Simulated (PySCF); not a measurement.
A mixed set of molecules. Level of theory: PySCF, TDDFT wB97X-D/def2-SVPD, vertical, gas phase, core orbitals frozen in the response. Geometries: GFN2-xTB; one conformer of each isolated species. Triplets are in the Tamm–Dancoff approximation. 'Strongest' means the level of largest summed f among the lowest 8 singlets; it needn't be the same kind of state in each. Ions are computed without counter-ions or solvent.

Problem. Rank by computed energy of the strongest computed level, lowest first.
A. `CN[Si](N)(N)SC`
B. `O=C(C=C)F`
C. `[NH+]#N`
D. `O=CN1[SiH2]N[SiH2]1`
E. `O=C(F)C1=C(F)C=CS1`

Solution. E (5.26 eV), B (6.45 eV), A (6.90 eV), D (7.48 eV), C (10.28 eV).

```tsv
SMILES	strongest (eV)	first f ≥ 0.01 (nm)	HOMO (eV)	f (S1)	f (strongest)	gap (eV)	S1 mainly
O=C(F)c1sccc1F	5.26	240	-9.71	0.146	0.21	9.06	H→L (82%)
C=CC(=O)F	6.45	192	-10.89	0.000	0.31	10.48	H-1→L (94%)
CN[Si](N)(N)SC	6.90	201	-8.19	0.003	0.06	10.13	H→L+1 (69%)
O=CN1[SiH2]N[SiH2]1	7.48	214	-9.46	0.001	0.38	10.33	H→L+2 (97%)
N#[NH+]	10.28	121	-24.30	0.000	0.07	16.15	H-2/H-1→L/L+1 (100%)
```

H and L stand for HOMO and LUMO. A slash joins orbitals within 0.01 eV of each other, whose weights are summed (≥ marks a lower bound).

Timing: 5 timed runs behind this (TDDFT wB97X-D/def2-SVPD; inputs of 3 to 18 atoms) took 0.7 to 61 s of wall time each (median 25 s), on one thread of Arm Neoverse V1 (where recorded). Some hosts were shared with other jobs.
